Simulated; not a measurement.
C₅H₁₁Te, charge +1, singlet, geometry from GFN2-xTB (a state made from the parent by changing its charge) (all electrons, no relativity); the program with R2SCAN/STO-3G.

The input:
Input:
```yaml
crystal:
  periodic: [false, false, false]
  atoms:
    - {symbol: C, position_ang: [2.45093753, 0.67229573, 1.04245502]}
    - {symbol: C, position_ang: [1.93608110, 0.09701830, -0.19246417]}
    - {symbol: Te, position_ang: [0.06500009, -0.37297469, -0.71944426]}
    - {symbol: C, position_ang: [-1.04164612, 0.23310829, 1.12377920]}
    - {symbol: C, position_ang: [-2.33356411, -0.56230883, 1.15774630]}
    - {symbol: C, position_ang: [-1.27071350, 1.73218822, 1.10996991]}
    - {symbol: H, position_ang: [1.69689534, 0.86154037, 1.80178292]}
    - {symbol: H, position_ang: [2.97924399, 1.60418971, 0.81177380]}
    - {symbol: H, position_ang: [3.23072044, 0.01826996, 1.44768547]}
    - {symbol: H, position_ang: [2.67756294, -0.12193408, -0.95601338]}
    - {symbol: H, position_ang: [-0.38908996, -0.06638076, 1.94875638]}
    - {symbol: H, position_ang: [-2.86774093, -0.32669023, 2.07703197]}
    - {symbol: H, position_ang: [-2.98295095, -0.30602703, 0.32166933]}
    - {symbol: H, position_ang: [-2.14559345, -1.63559226, 1.14697742]}
    - {symbol: H, position_ang: [-1.77143295, 2.01603025, 2.03468681]}
    - {symbol: H, position_ang: [-0.33926014, 2.29277472, 1.04495281]}
    - {symbol: H, position_ang: [-1.91492824, 2.02469342, 0.28288023]}
basis:
  gaussian:
    orbitals: STO-3G
hamiltonian:
  xc: r2scan
total_charge: 1
accuracy: high
```

It wrote (shortened):

```
Functional definition: r2SCAN
1204 factors; integrals over basis functions are off by at most 4.9e-9 eV
mean field evaluation 1: about -183510.2915 eV, gradient 1.5e1 eV
mean field evaluation 2: about -183509.8747 eV, gradient 1.8e1 eV
mean field evaluation 4: about -183511.1264 eV, gradient 3.0e0 eV
mean field evaluation 8: about -183510.9543 eV, gradient 4.4e-2 eV
mean field evaluation 16: about -183510.9543 eV, gradient 1.2e-6 eV
mean field -183510.95430800 eV, -6743.9031826265 hartree, gradient 4.1e-8 eV, S^2 0.000000; 0 other end points of the search recorded, 0 dependent functions left out
reference -183510.95430864 eV, -6743.9031826501 hartree; 46, 46 occupied and 17, 17 virtual orbitals, 1204 factors
Total energy: -183510.95430864 eV, -6743.9031826501 hartree
```
